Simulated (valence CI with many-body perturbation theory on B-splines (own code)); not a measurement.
E1 transitions of Lr LXXIII

Computed by configuration interaction combined with many-body perturbation theory (CI+MBPT): three valence electrons over a frozen Dirac-Fock core [Ar] 3d10, radial functions for each j: 11 s, 11 p, 9 d, 7 f, 5 g, 2 h, 1 i, with the one-electron correlation potential Σ1 (screened to all orders), the two-electron term Σ2, the three-electron term Σ3, Breit, model QED; selected single and double excitations, second order for the rest (own B-spline code, finite nucleus).

No measured spectrum was set against this ion. As an estimate, large intervals hold to a few tenths of a per cent, small ones and those within an open d or f shell to about a per cent.

Lines 1 to 50 of 280 in falling wavelength, among levels below 1959.3 eV, chosen from the strongest by gf and those to the six lowest levels. Wavelengths and rates use the calculated energies. Electric multipoles are in the length gauge, E1 and E2 with the static RPA response of the core. Weak lines are less certain than strong ones. Lines between different terms over intervals too small for the method are left out, as are lines whose strength nearly cancels. Where a level lies close to another of its J and parity, the split of strength between their lines is uncertain. The highest levels of a list are the least certain.

Levels are named by their leading jj configuration (3d3/2^4 stands for four electrons in 3d with j = 3/2), which in mixed levels can hold well under half, so a name can repeat and another be missing. Letters in brackets count levels of one name in rising energy.

```
λ vac (Å)                          Upper                       Lower   A (s⁻¹)  log gf  Branch %
    79.63      (4p1/2 4p3/2 4d3/2) J=7/2  (4s 4p3/2 4d3/2) J=5/2 [b]  2.00e+10   -0.82       0.2
    77.79         (4s 4p1/2 4d3/2) J=5/2          (4s^2 4d3/2) J=3/2  3.51e+10   -0.72      31.5
    77.76     (4s 4p1/2 4p3/2) J=3/2 [a]          (4s^2 4p3/2) J=3/2  7.13e+09   -1.59       5.1
    75.12      (4p1/2 4p3/2 4d5/2) J=9/2  (4s 4p3/2 4d5/2) J=7/2 [b]  1.84e+10   -0.81       0.3
    73.39  (4p1/2 4p3/2 4d5/2) J=7/2 [b]  (4s 4p3/2 4d5/2) J=5/2 [b]  3.55e+10   -0.64       0.4
    73.01          (4p1/2 4p3/2^2) J=5/2          (4s 4p3/2^2) J=3/2  3.08e+10   -0.83       0.2
    72.92          (4p1/2^2 4d3/2) J=3/2  (4s 4p1/2 4d3/2) J=3/2 [b]  3.32e+10   -0.98       9.6
    72.35         (4s 4p1/2 4f5/2) J=7/2          (4s^2 4f5/2) J=5/2  5.35e+10   -0.47       5.3
    71.84         (4s 4p1/2 4d5/2) J=7/2          (4s^2 4d5/2) J=5/2  4.91e+10   -0.52       4.0
    71.34         (4s 4p1/2 4p3/2) J=5/2          (4s^2 4p3/2) J=3/2  4.32e+10   -0.70      99.6
    71.16         (4s 4p1/2 4f7/2) J=9/2          (4s^2 4f7/2) J=7/2  6.56e+10   -0.30      13.0
    71.10          (4p1/2^2 4d3/2) J=3/2      (4s 4p1/2 4d3/2) J=1/2  3.10e+10   -1.03       8.9
    69.87  (4p1/2 4p3/2 4d3/2) J=5/2 [b]  (4s 4p3/2 4d3/2) J=5/2 [b]  2.20e+10   -1.01       0.1
    69.79      (4p1/2 4p3/2 4d5/2) J=9/2  (4s 4p3/2 4d5/2) J=7/2 [a]  2.19e+10   -0.80       0.4
    69.61     (4s 4p1/2 4f7/2) J=7/2 [b]          (4s^2 4f7/2) J=7/2  5.08e+10   -0.53       8.6
    69.56  (4p1/2 4p3/2 4d3/2) J=5/2 [a]  (4s 4p3/2 4d3/2) J=3/2 [a]  2.15e+10   -1.03       0.3
    69.29     (4s 4p1/2 4f5/2) J=5/2 [b]          (4s^2 4f5/2) J=5/2  4.98e+10   -0.67       4.7
    68.96         (4s 4p1/2 4f5/2) J=3/2          (4s^2 4f5/2) J=5/2  6.10e+10   -0.76       4.1
    68.91  (4p1/2 4p3/2 4d5/2) J=3/2 [b]  (4s 4p3/2 4d5/2) J=3/2 [b]  3.91e+10   -0.95       0.4
    68.79      (4p1/2 4p3/2 4d5/2) J=1/2  (4s 4p3/2 4d5/2) J=3/2 [b]  6.36e+10   -1.04       0.8
    68.64         (4s 4p1/2 4f7/2) J=5/2          (4s^2 4f7/2) J=7/2  6.18e+10   -0.58       8.1
    68.19          (4p1/2^2 4p3/2) J=3/2  (4s 4p1/2 4p3/2) J=3/2 [b]  4.63e+10   -0.89       0.8
    68.18     (4s 4p1/2 4d5/2) J=5/2 [b]          (4s^2 4d5/2) J=5/2  4.91e+10   -0.69       3.6
    68.16      (4p1/2 4p3/2 4d3/2) J=7/2      (4s 4p3/2 4d3/2) J=7/2  4.10e+10   -0.64       0.4
    68.09  (4p1/2 4p3/2 4d3/2) J=3/2 [a]  (4s 4p3/2 4d3/2) J=3/2 [a]  3.71e+10   -0.99       0.4
    67.82  (4p1/2 4p3/2 4d5/2) J=5/2 [a]  (4s 4p3/2 4d5/2) J=3/2 [a]  4.52e+10   -0.73       0.5
    67.78             (4s 4p1/2^2) J=1/2          (4s^2 4p1/2) J=1/2  1.01e+11   -0.86     100.0
    67.41          (4p1/2^2 4d5/2) J=5/2      (4s 4p1/2 4d5/2) J=3/2  4.98e+10   -0.69       3.5
    67.29         (4s 4p1/2 4d5/2) J=3/2          (4s^2 4d5/2) J=5/2  6.43e+10   -0.76       3.0
    67.18     (4s 4p1/2 4d3/2) J=3/2 [b]          (4s^2 4d3/2) J=3/2  4.37e+10   -0.93       0.2
    66.71          (4p1/2^2 4f5/2) J=5/2      (4s 4p1/2 4f5/2) J=3/2  3.85e+10   -0.81       0.7
    66.62  (4p1/2 4p3/2 4d5/2) J=3/2 [b]      (4s 4p3/2 4d5/2) J=1/2  4.80e+10   -0.89       0.5
    66.55          (4p1/2^2 4d5/2) J=5/2  (4s 4p1/2 4d5/2) J=5/2 [b]  6.19e+10   -0.61       4.3
    66.45  (4p1/2 4p3/2 4d5/2) J=5/2 [b]  (4s 4p3/2 4d5/2) J=7/2 [b]  3.46e+10   -0.86       0.3
    66.40          (4p1/2^2 4f5/2) J=5/2  (4s 4p1/2 4f5/2) J=5/2 [b]  5.20e+10   -0.69       0.9
    66.11          (4p1/2 4p3/2^2) J=1/2          (4s 4p3/2^2) J=1/2  9.93e+10   -0.89       0.7
    65.93     (4s 4p3/2 4d3/2) J=5/2 [a]      (4s 4p1/2 4f5/2) J=3/2  2.49e+10   -1.01       0.2
    65.87          (4p1/2^2 4f7/2) J=7/2      (4s 4p1/2 4f7/2) J=5/2  8.79e+10   -0.34      11.7
    65.63     (4s 4p3/2 4d3/2) J=5/2 [a]  (4s 4p1/2 4f5/2) J=5/2 [b]  2.33e+10   -1.04       0.2
    65.00          (4p1/2^2 4f7/2) J=7/2  (4s 4p1/2 4f7/2) J=7/2 [b]  8.72e+10   -0.35      11.6
    64.97  (4p1/2 4p3/2 4d5/2) J=3/2 [a]  (4s 4p3/2 4d5/2) J=5/2 [a]  9.03e+10   -0.64       1.0
    64.64     (4s 4p1/2 4p3/2) J=3/2 [b]          (4s^2 4p3/2) J=3/2  6.65e+10   -0.78       0.8
    64.25  (4p1/2 4p3/2 4d5/2) J=5/2 [a]  (4s 4p3/2 4d5/2) J=5/2 [a]  5.33e+10   -0.70       0.6
    63.82          (4p1/2^2 4f5/2) J=5/2      (4s 4p1/2 4f5/2) J=7/2  9.02e+10   -0.48       1.6
    63.71          (4p1/2^2 4f7/2) J=7/2      (4s 4p1/2 4f7/2) J=9/2  1.26e+11   -0.21      16.8
    63.69         (4s 4p1/2 4p3/2) J=1/2          (4s^2 4p3/2) J=3/2  7.41e+10   -1.05       0.5
    63.51          (4p1/2^2 4d3/2) J=3/2      (4s 4p1/2 4d3/2) J=5/2  1.43e+11   -0.46      41.1
    63.39          (4p1/2^2 4d5/2) J=5/2      (4s 4p1/2 4d5/2) J=7/2  1.27e+11   -0.34       8.9
    63.10     (4s 4p3/2 4d3/2) J=5/2 [a]      (4s 4p1/2 4f5/2) J=7/2  4.24e+10   -0.82       0.4
    62.50  (4p1/2 4p3/2 4d5/2) J=7/2 [a]      (4s 4p3/2 4d5/2) J=9/2  1.05e+11   -0.31       1.1
```

The run behind this took 1.9 min on one thread of Arm Neoverse V1. The host was shared, so the time is rough.
